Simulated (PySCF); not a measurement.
From results back to the method.

AlMe2(tfac), C7H10AlF3O2.
Bonds: Al1–C2, Al1–C6, Al1–O10, Al1–O19, O10–C11, C11–C12, C11–C13, C13–C14, C14–C15, C14–O19, C15–F16, C15–F17, C15–F18. Hydrogens: H3, H4, H5 on C2; H7, H8, H9 on C6; H20, H21, H22 on C12; H23 on C13.

The closed-shell ground state was solved 3 times with PySCF (density fitting, gas phase), always in the pcSseg-1 (pcSseg-2 on Al) basis (297 functions), with these functionals: B3LYP, PBE and PBE0. The structure is a single PBE0-D3(BJ)/def2-SVP conformer in the gas phase; no vibrational or solvent corrections.

| row | total energy (Eh) | HOMO (eV) | LUMO (eV) | dipole (D) |
| --- | --- | --- | --- | --- |
| P | -964.3248 | -5.91 | -3.37 | 3.57 |
| Q | -964.3618 | -7.15 | -2.57 | 3.84 |
| R | -965.2764 | -6.92 | -2.77 | 3.85 |

**Question.** Which functional belongs to which row?

**Answer.** P = PBE, Q = PBE0, R = B3LYP. By rising HOMO–LUMO gap: PBE (GGA) 2.54 eV; B3LYP (global hybrid, 20 % exact exchange) 4.15 eV; PBE0 (global hybrid, 25 % exact exchange) 4.58 eV. Total energies of different functionals aren't bounds to one another; each is stationary for its own functional.

Wall times with 23 atoms in the input: B3LYP/pcSseg-1 Al:pcSseg-2 NMR shielding, 48 s; PBE/pcSseg-1 Al:pcSseg-2 NMR shielding, 57 s; PBE0/pcSseg-1 Al:pcSseg-2 NMR shielding, 71 s. They ran on 2 threads of Intel Xeon Platinum 8488C. This isn't a like-for-like benchmark. The hosts were shared, so the times are rough.
